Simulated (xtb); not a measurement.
The multiplicity was assumed; other spin states weren't computed.

Species: Zn4O4 cluster started as a cube (charge 0, multiplicity 1).

Method: GFN2-xTB (xtb).

```
xtb start.xyz --ohess tight --gfn 2 --chrg 0 --uhf 0 --iterations 400

# start.xyz
8

Zn    -0.904600    -0.909200    -0.899000
O     -1.010500    -1.013200     1.020100
O     -1.018300     1.012800    -1.013000
Zn    -0.901600     0.909200     0.902300
O      1.009000    -1.018500    -1.015800
Zn     0.906600    -0.902500     0.907400
Zn     0.903100     0.902700    -0.910300
O      1.016400     1.018700     1.008300
```

Output:

```
[...]
         :: -> anisotropic ES         -0.013336143716 Eh    ::
         :: -> anisotropic XC         -0.003361309668 Eh    ::
         :: -> dispersion             -0.010505590830 Eh    ::
         :: repulsion energy           0.009774926509 Eh    ::
         :: add. restraining           0.000000000000 Eh    ::
         :: total charge               0.000000000000 e     ::
         :::::::::::::::::::::::::::::::::::::::::::::::::::::

           -------------------------------------------------
          |                Numerical Hessian                |
           -------------------------------------------------
step length          :   0.00500
SCC accuracy         :   0.30000
Hessian scale factor :   1.00000
frozen atoms in %    :   0.00000    0
RMS gradient         :   0.00041
estimated CPU  time      0.01 min
estimated wall time      0.01 min

writing file <hessian>.

 projected vibrational frequencies (cm⁻¹)
eigval :       -0.00    -0.00    -0.00     0.00     0.00     0.00
eigval :      160.55   160.69   185.24   185.27   185.33   237.13
eigval :      237.18   237.41   252.97   318.67   318.95   357.20
eigval :      357.38   357.42   421.18   421.28   421.30   499.24
           -------------------------------------------------
          |                Property Printout                |
           -------------------------------------------------

    * Orbital Energies and Occupations

         #    Occupation            Energy/Eh            Energy/eV
      -------------------------------------------------------------
         1        2.0000           -0.7616598             -20.7258
       ...           ...                  ...                  ...
         4        2.0000           -0.7279459             -19.8084
         5        2.0000           -0.6102153             -16.6048
         6        2.0000           -0.6101368             -16.6027
         7        2.0000           -0.6101269             -16.6024
         8        2.0000           -0.5960179             -16.2185
         9        2.0000           -0.5474050             -14.8956
        10        2.0000           -0.5473869             -14.8952
        11        2.0000           -0.5195916             -14.1388
        12        2.0000           -0.5195795             -14.1385
        13        2.0000           -0.5195623             -14.1380
        14        2.0000           -0.4972391             -13.5306
        15        2.0000           -0.4972275             -13.5302
        16        2.0000           -0.4972011             -13.5295 (HOMO)
        17                         -0.4386084             -11.9351 (LUMO)
        18                         -0.3562934              -9.6952
        19                         -0.3561971              -9.6926
        20                         -0.3561402              -9.6911
        21                          0.0145857               0.3969
        22                          0.0148953               0.4053
        23                          0.1419164               3.8617
        24                          0.1422035               3.8696
        25                          0.1422329               3.8704
        26                          0.2089980               5.6871
        27                          0.2093079               5.6956
       ...                                ...                  ...
        32                          1.2174201              33.1277
      -------------------------------------------------------------
                  HL-Gap            0.0585927 Eh            1.5944 eV
             Fermi-level           -0.4674388 Eh          -12.7197 eV

     #   Z          covCN         q      C6AA      α(0)
     1  30 Zn       4.768     0.466   119.383    21.344
     2   8 O        2.124    -0.466    22.122     6.352
     3   8 O        2.124    -0.466    22.122     6.352
     4  30 Zn       4.769     0.466   119.383    21.344
     5   8 O        2.124    -0.466    22.122     6.352
     6  30 Zn       4.769     0.466   119.382    21.344
     7  30 Zn       4.769     0.466   119.382    21.344
     8   8 O        2.124    -0.466    22.122     6.352

 Mol. C6AA /au·bohr⁶  :       3814.067786
 Mol. C8AA /au·bohr⁸  :     217568.067565
 Mol. α(0) /au        :        110.783485

Wiberg/Mayer (AO) data.
largest (>0.10) Wiberg bond orders for each atom

 ---------------------------------------------------------------------------
     #   Z sym  total        # sym  WBO       # sym  WBO       # sym  WBO
 ---------------------------------------------------------------------------
     1  30 Zn   1.692 --     5 O    0.567     2 O    0.566     3 O    0.565
     2   8 O    2.373 --     6 Zn   0.567     1 Zn   0.566     4 Zn   0.565
                             5 O    0.227     8 O    0.227     3 O    0.227
     3   8 O    2.373 --     4 Zn   0.567     7 Zn   0.566     1 Zn   0.565
                             8 O    0.227     5 O    0.227     2 O    0.227
     4  30 Zn   1.692 --     3 O    0.567     8 O    0.566     2 O    0.565
     5   8 O    2.373 --     1 Zn   0.567     7 Zn   0.566     6 Zn   0.565
                             2 O    0.227     3 O    0.227     8 O    0.227
     6  30 Zn   1.692 --     2 O    0.567     8 O    0.566     5 O    0.565
     7  30 Zn   1.692 --     8 O    0.566     5 O    0.566     3 O    0.566
     8   8 O    2.373 --     7 Zn   0.566     6 Zn   0.566     4 Zn   0.566
                             3 O    0.227     2 O    0.227     5 O    0.227
 ---------------------------------------------------------------------------

Topologies differ in total number of bonds
Writing topology from bond orders to xtbtopo.mol

molecular dipole:
                 x           y           z       tot (Debye)
 q only:       -0.001      -0.000      -0.000
   full:       -0.002      -0.000      -0.000       0.004
molecular quadrupole (traceless):
                xx          xy          yy          xz          yz          zz
 q only:       -0.012       0.000       0.020       0.000       0.003      -0.008
  q+dip:       -0.012       0.000       0.020       0.000       0.003      -0.008
Molecule has the following symmetry elements: 4*(C3) 3*(C2) 3*(S4) 6*(sigma)
It seems to be the Td point group
   full:       -0.020       0.000       0.033       0.000       0.002      -0.013

           -------------------------------------------------
          |                Geometry Summary                 |
           -------------------------------------------------

      molecular mass/u    :      325.5087498
   center of mass at/Å    :       -0.0001037      -0.0000065      -0.0000157
  moments of inertia/u·Å² :        0.5589276E+03   0.5592394E+03   0.5593359E+03
rotational constants/cm⁻¹ :        0.3016067E-01   0.3014386E-01   0.3013865E-01

 * 18 selected distances

     #   Z          #   Z                                           value/Å
     1  30 Zn       2   8 O                                       1.9248092
     1  30 Zn       3   8 O                                       1.9253959
     1  30 Zn       4  30 Zn                                      2.5580102 (max)
     2   8 O        4  30 Zn                                      1.9253420
     3   8 O        4  30 Zn                                      1.9236958
     1  30 Zn       5   8 O                                       1.9242041
     1  30 Zn       6  30 Zn                                      2.5563964
     2   8 O        6  30 Zn                                      1.9234574 (min)
     4  30 Zn       6  30 Zn                                      2.5574742
     5   8 O        6  30 Zn                                      1.9252436
     1  30 Zn       7  30 Zn                                      2.5575219
     3   8 O        7  30 Zn                                      1.9244669
     4  30 Zn       7  30 Zn                                      2.5562785
     5   8 O        7  30 Zn                                      1.9242470
     6  30 Zn       7  30 Zn                                      2.5575806
     4  30 Zn       8   8 O                                       1.9251732
     6  30 Zn       8   8 O                                       1.9242744
     7  30 Zn       8   8 O                                       1.9243355

 * 2 distinct bonds (by element types)

   Z      Z             #   av. dist./Å        max./Å        min./Å
   8 O   30 Zn         12     1.9245538     1.9253959     1.9234574
  30 Zn  30 Zn          6     2.5572103     2.5580102     2.5562785

           -------------------------------------------------
          |               Frequency Printout                |
           -------------------------------------------------
 projected vibrational frequencies (cm⁻¹)
eigval :       -0.00    -0.00    -0.00     0.00     0.00     0.00
eigval :      160.55   160.69   185.24   185.27   185.33   237.13
eigval :      237.18   237.41   252.97   318.67   318.95   357.20
eigval :      357.38   357.42   421.18   421.28   421.30   499.24
 reduced masses (amu)
   1: 55.39   2: 54.56   3: 54.95   4: 54.64   5: 54.33   6: 54.39   7: 64.81   8: 64.82
   9: 61.82  10: 61.82  11: 61.80  12: 27.62  13: 27.62  14: 27.63  15: 64.85  16: 16.56
  17: 16.56  18: 23.75  19: 23.75  20: 23.74  21: 21.54  22: 21.53  23: 21.53  24: 16.53
 IR intensities (km·mol⁻¹)
   1:  0.00   2:  0.00   3:  0.00   4:  0.00   5:  0.00   6:  0.00   7:  0.00   8:  0.00
   9:  0.03  10:  0.03  11:  0.05  12:  0.00  13:  0.00  14:  0.00  15:  0.00  16:  0.00
  17:  0.00  18: 98.46  19: 98.59  20: 98.46  21: 32.17  22: 33.34  23: 32.99  24:  0.00
 Raman intensities (Ä⁴*amu⁻¹)
   1:  0.00   2:  0.00   3:  0.00   4:  0.00   5:  0.00   6:  0.00   7:  0.00   8:  0.00
   9:  0.00  10:  0.00  11:  0.00  12:  0.00  13:  0.00  14:  0.00  15:  0.00  16:  0.00
  17:  0.00  18:  0.00  19:  0.00  20:  0.00  21:  0.00  22:  0.00  23:  0.00  24:  0.00
 output can be read by thermo (or use thermo option).
 writing <g98.out> molden fake output.
 recommended (thermochemical) frequency scaling factor: 1.0
           -------------------------------------------------
          |             Thermodynamic Functions             |
           -------------------------------------------------

td  symmetry found (for desy threshold:  0.10E+00) used in thermo

          ...................................................
          :                      SETUP                      :
          :.................................................:
          :  # frequencies                          18      :
          :  # imaginary freq.                       0      :
          :  linear?                             false      :
          :  only rotor calc.                    false      :
          :  symmetry                               td      :
          :  rotational number                      12      :
          :  scaling factor                  1.0000000      :
          :  rotor cutoff                   50.0000000 cm⁻¹ :
          :  imag. cutoff                  -20.0000000 cm⁻¹ :
          :.................................................:

    mode    ω/cm⁻¹     T·S(HO)/kcal·mol⁻¹    T·S(FR)/kcal·mol⁻¹   T·S(vib)
   ------------------------------------------------------------------------
       1    160.55    -0.75827 ( 99.07%)    -0.71089 (  0.93%)    -0.75783
       2    160.69    -0.75779 ( 99.07%)    -0.71064 (  0.93%)    -0.75735
       3    185.24    -0.67826 ( 99.47%)    -0.66853 (  0.53%)    -0.67821
       4    185.27    -0.67819 ( 99.47%)    -0.66849 (  0.53%)    -0.67814
       5    185.33    -0.67799 ( 99.47%)    -0.66838 (  0.53%)    -0.67794
       6    237.13    -0.54391 ( 99.80%)    -0.59538 (  0.20%)    -0.54402
       7    237.18    -0.54380 ( 99.80%)    -0.59532 (  0.20%)    -0.54390
       8    237.41    -0.54328 ( 99.80%)    -0.59503 (  0.20%)    -0.54339
       9    252.97    -0.50977 ( 99.85%)    -0.57623 (  0.15%)    -0.50988
   ------------------------------------------------------------------------

   temp. (K)  partition function   enthalpy   heat capacity  entropy
                                   cal/mol     cal/K/mol   cal/K/mol   J/K/mol
 298.15  VIB   365.                 4985.928     29.912     28.445
         ROT  0.842E+05              888.752      2.981     25.518
         INT  0.307E+08             5874.681     32.893     53.963
         TR   0.568E+28             1481.254      4.968     43.216
         TOT                        7355.9348    37.8614    97.1794   406.5985

       T/K    H(0)-H(T)+PV         H(T)/Eh          T*S/Eh         G(T)/Eh
   ------------------------------------------------------------------------
    298.15    0.117224E-01    0.238295E-01    0.461731E-01   -0.223435E-01
   ------------------------------------------------------------------------

         :::::::::::::::::::::::::::::::::::::::::::::::::::::
         ::                  THERMODYNAMIC                  ::
         :::::::::::::::::::::::::::::::::::::::::::::::::::::
         :: total free energy         -18.538656067156 Eh   ::
         ::.................................................::
         :: total energy              -18.516312541752 Eh   ::
         :: zero point energy           0.012107103654 Eh   ::
         :: G(RRHO) w/o ZPVE           -0.034450629058 Eh   ::
         :: G(RRHO) contrib.           -0.022343525404 Eh   ::
         :::::::::::::::::::::::::::::::::::::::::::::::::::::

optimized geometry written to: xtbopt.xyz

           -------------------------------------------------
          | TOTAL ENERGY              -18.516312541752 Eh   |
          | TOTAL ENTHALPY            -18.492483009886 Eh   |
          | TOTAL FREE ENERGY         -18.538656067156 Eh   |
          | GRADIENT NORM               0.000408511263 Eh/α |
          | HOMO-LUMO GAP               1.594388686559 eV   |
           -------------------------------------------------

------------------------------------------------------------------------
```

Cost: roughly 0.4 core-seconds.
